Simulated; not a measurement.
The tungsten ion W2+, 72 electrons, occupied as [Xe] 4f14 5d4.

Method: scalar-relativistic Kohn-Sham, PBE, spin-polarised, spherical densities, finite nucleus; open shells are filled with parallel spins first (spin-orbit coupling, left out, can overturn this in heavy ions); Fermi nuclear charge, rms radius 5.3658 fm; computed with a radial shooting solver on a logarithmic mesh with Libxc functionals.

Energy parts (eV):
total: -439169.76
kinetic: 483725.57
electron-nucleus: -1084568.68
Hartree: 170445.99
exchange-correlation: -8772.64

Orbitals (lengths in bohr, moments of r in powers of bohr; r(max) is where P^2 peaks; r(90%) holds 90 % of the orbital's charge):
orbital  occ.  eigenvalue (eV)  r(90%)   r(max)   <1/r>
1s down     1        -69486.00  0.0334  0.01146   87.05
1s up       1        -69485.99  0.0334  0.01146   87.05
2s up       1        -12007.00   0.120  0.06568   20.35
2s down     1        -12006.82   0.120  0.06568   20.35
2p up       3        -10505.15   0.113  0.05388   18.45
2p down     3        -10505.01   0.113  0.05388   18.45
3s up       1        -2777.480   0.295   0.1853   7.538
3s down     1        -2777.438   0.295   0.1853   7.538
3p up       3        -2332.518   0.301   0.1834   6.961
3p down     3        -2332.467   0.301   0.1834   6.961
3d up       5        -1820.053   0.283   0.1494   6.577
3d down     5        -1819.940   0.283   0.1494   6.577
4s up       1        -585.5737   0.645   0.4206   3.203
4s down     1        -585.4257   0.645   0.4207   3.203
4p up       3        -439.5639   0.695   0.4411   2.911
4p down     3        -439.4288   0.695   0.4412   2.910
4d up       5        -254.3139   0.767   0.4522   2.589
4d down     5        -254.1520   0.766   0.4522   2.590
5s up       1         -95.6418    1.54   0.9649   1.246
5s down     1         -93.9302    1.53   0.9603   1.258
5p up       3         -60.1077    1.83    1.096   1.046
5p down     3         -57.7898    1.81    1.087   1.059
4f up       7         -49.1864    1.01   0.4288   2.080
4f down     7         -48.8040    1.00   0.4286   2.089
5d up       4         -20.9591    2.87    1.481  0.6916
5d down     0         -18.0125    2.92    1.462  0.6916

The highest occupied level is 5d up at -20.959 eV. Spin moment in Bohr magnetons: 4. Summed over all electrons, <r^2> = 41.73 bohr^2, which gives a Langevin (diamagnetic) susceptibility term of -33.1 x 10^-6 cm^3/mol. The electron density at the nucleus is 1.516e+06 e/bohr^3 (large components only).

The run behind this took 0.28 s on one thread (processor not recorded).
